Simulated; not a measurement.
The curium ion Cm2+, 94 electrons, occupied as [Rn] 5f6 6d1.5 7s0.5 (fractional occupations, a model configuration). All-electron calculation, scalar-relativistic Kohn-Sham, PBE, spin-polarised, spherical densities, finite nucleus; open shells are filled with parallel spins first (spin-orbit coupling, left out, can overturn this in heavy ions); Fermi nuclear charge, rms radius 5.8153 fm. Program: a radial shooting solver on a logarithmic mesh with Libxc functionals.

Unscreened Slater integrals over Kohn-Sham orbitals (eV). They are taken over the spin-up orbitals.

integral     value
F0(6d,6d)   10.116
F2(6d,6d)   5.4002
F4(6d,6d)   3.6081
F0(6d,7s)   8.5530
G2(6d,7s)   3.1451
F0(6d,5f)   12.455
F2(6d,5f)   4.1053
F4(6d,5f)   2.1757
G1(6d,5f)   2.1903
G3(6d,5f)   1.6948
G5(6d,5f)   1.2926
F0(6d,6p)   11.754
F2(6d,6p)   5.6025
G1(6d,6p)   6.0827
G3(6d,6p)   3.8248
F0(7s,7s)   7.7230
F0(7s,5f)   9.6939
G3(7s,5f)  0.60605
F0(7s,6p)   9.3150
G1(7s,6p)   1.0253
F0(5f,5f)   21.280
F2(5f,5f)   10.618
F4(5f,5f)   6.9410
F6(5f,5f)   5.0980
F0(5f,6p)   16.953
F2(5f,6p)   7.5399
G2(5f,6p)   4.8953
G4(5f,6p)   3.6378
F0(6p,6p)   15.013
F2(6p,6p)   8.2201

Derived for the open shells (J is the average intra-shell exchange parameter used in DFT+U). 5f: F4/F2 = 0.654, F6/F2 = 0.480, J = (286 F2 + 195 F4 + 250 F6)/6435 = 0.8803 eV. 6d: Racah B = F2/49 - 5 F4/441 = 0.06930 eV, C = 35 F4/441 = 0.2864 eV, C/B = 4.13, F4/F2 = 0.668, J = (F2 + F4)/14 = 0.6434 eV.

Time and hardware: the calculation behind this took 0.33 s of wall time on one thread (processor not recorded).
